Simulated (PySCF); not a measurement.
3-methylcyclohexanone, C₇H₁₂O.
Atom-mapped SMILES: `[CH3:1][C@@H:2]1[CH2:3][CH2:4][CH2:5][C:6](=[O:7])[CH2:8]1`

Definitions: NICS(0) = −σiso at the ring centroid; NICS(1) = −σiso and NICS(1)zz = −σzz at ±1 Å along the ring normal z. Level: GIAO PBE0/pcSseg-1 (PySCF, non-relativistic, gas phase) on the GFN2-xTB geometry, one conformer.

Ring bond lengths (Å), with Mayer bond orders in brackets: C2–C3 1.528 (0.99), C3–C4 1.524 (1.04), C4–C5 1.531 (1.03), C5–C6 1.511 (0.98), C6–C8 1.510 (0.99), C8–C2 1.535 (0.98).

**Question.** Give the NICS values of each ring in ppm.

**Answer.** 
| ring | type | NICS(0) | NICS(1), two faces | NICS(1)zz, two faces | rms pucker (Å) | centre to ring atoms, mean (Å) |
| --- | --- | --- | --- | --- | --- | --- |
| C2–C3–C4–C5–C6–C8 | 6-membered carbocycle; formal bonds all single | -0.8 | -2.7 / -1.0 | -0.1 / 4.6 | 0.23 | 1.47 |

**Question.** What do they say, and how far can they be read as aromaticity?

**Answer.** 
- C2–C3–C4–C5–C6–C8: mean NICS(1)zz 2.2 ppm, near zero. C2, C3, C4, C5, C8 have four or more neighbours, so the value isn't read as a sign of a π ring current. The two faces differ by 4.7 ppm, so no symmetry operation interchanges them.

**Question.** Give the inner angles of the rings and the Hirshfeld charges of the ring atoms.

**Answer.** 
- C2–C3–C4–C5–C6–C8: C2 109.7° (-0.016 e), C3 110.7° (-0.070 e), C4 110.7° (-0.064 e), C5 110.1° (-0.079 e), C6 113.6° (+0.168 e), C8 111.0° (-0.080 e); sum 665.8° against 720° for a flat convex ring.

**Question.** How shielded are the nuclei of the rings and their hydrogens (means over atoms taken as equivalent)?

**Answer.** 
| atoms | environment | σ isotropic (ppm) | principal values of the symmetric part, first atom (ppm) |
| --- | --- | --- | --- |
| C2 | sp3 CH carbon | 147.3 | 140.2, 142.3, 159.6 |
| C3 | ring CH2 carbon | 148.8 | 138.2, 148.7, 159.6 |
| C4 | ring CH2 carbon | 156.0 | 144.9, 153.6, 169.5 |
| C5 | sp3 carbon next to a carbonyl | 142.3 | 130.7, 133.4, 162.8 |
| C6 | ketone carbonyl carbon | -26.8 | -109.7, -75.2, 104.6 |
| C8 | sp3 carbon next to a carbonyl | 133.3 | 115.0, 129.3, 155.7 |
| H on C2 | methine hydrogen | 30.12 | 27.0, 28.9, 34.5 |
| H on C3 | methylene hydrogen | 30.55 | 26.8, 30.2, 34.6 |
| H on C3 | methylene hydrogen | 29.92 | 25.3, 29.2, 35.3 |
| H on C4 | methylene hydrogen | 29.61 | 24.4, 27.8, 36.6 |
| H on C4 | methylene hydrogen | 30.09 | 26.0, 28.5, 35.7 |
| H on C5 | methylene hydrogen | 29.45 | 25.6, 27.8, 35.0 |
| H on C5 | methylene hydrogen | 29.55 | 26.6, 28.0, 34.0 |
| H on C8 | methylene hydrogen | 29.83 | 27.3, 29.1, 33.2 |

The list is cut; further classes of hydrogen are left out.

The PBE0/pcSseg-1 NMR shielding run behind this (20 atoms in its input) took 51 s on one thread of Arm Neoverse N1, with a peak memory of 0.79 GiB. The host was shared, so the time is rough.
